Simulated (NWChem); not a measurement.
Species: C2H10Al2O4; SMILES of its parts [CH3][Al]([OH])[OH].[CH3][Al]([OH])[OH]

```xyz
18

Al     1.2757    -0.0357    -0.0694
Al    -1.2757     0.0357    -0.0694
C      0.0411     1.6678    -0.1240
H      0.9160     2.0754     0.4178
H     -0.7859     2.1355     0.4432
H      0.0267     2.0792    -1.1435
O      2.1098     0.1358     1.4241
H      2.8186    -0.4405     1.7125
O      2.1198    -0.2173    -1.5529
H      2.9552     0.2177    -1.7289
C     -0.0411    -1.6678    -0.1240
H     -0.9160    -2.0754     0.4178
H      0.7859    -2.1355     0.4432
H     -0.0267    -2.0792    -1.1435
O     -2.1098    -0.1358     1.4241
H     -2.8186     0.4405     1.7125
O     -2.1198     0.2173    -1.5529
H     -2.9552    -0.2177    -1.7289
```
Atoms are numbered in this order, from 1.

All runs use the structure optimised with PBE0/def2-SVP. No frequency run checked for a minimum.

**Question.** Give the principal values of the shielding tensors (ppm) of Al1, C3, O7, O9 from Hartree-Fock/6-31G* (spherical d), GIAO (NWChem), with their diamagnetic and paramagnetic parts as GIAO splits them.

**Answer.** 
| atom | σ11 | σ22 | σ33 | isotropic | diamagnetic | paramagnetic |
|---|---|---|---|---|---|---|
| Al1 | 519.0 | 531.1 | 606.6 | 552.2 | 794.0 | -241.7 |
| C3 | 200.5 | 203.4 | 214.2 | 206.0 | 260.5 | -54.4 |
| O7 | 292.3 | 300.7 | 351.1 | 314.7 | 394.3 | -79.6 |
| O9 | 298.5 | 313.5 | 356.3 | 322.8 | 394.0 | -71.2 |
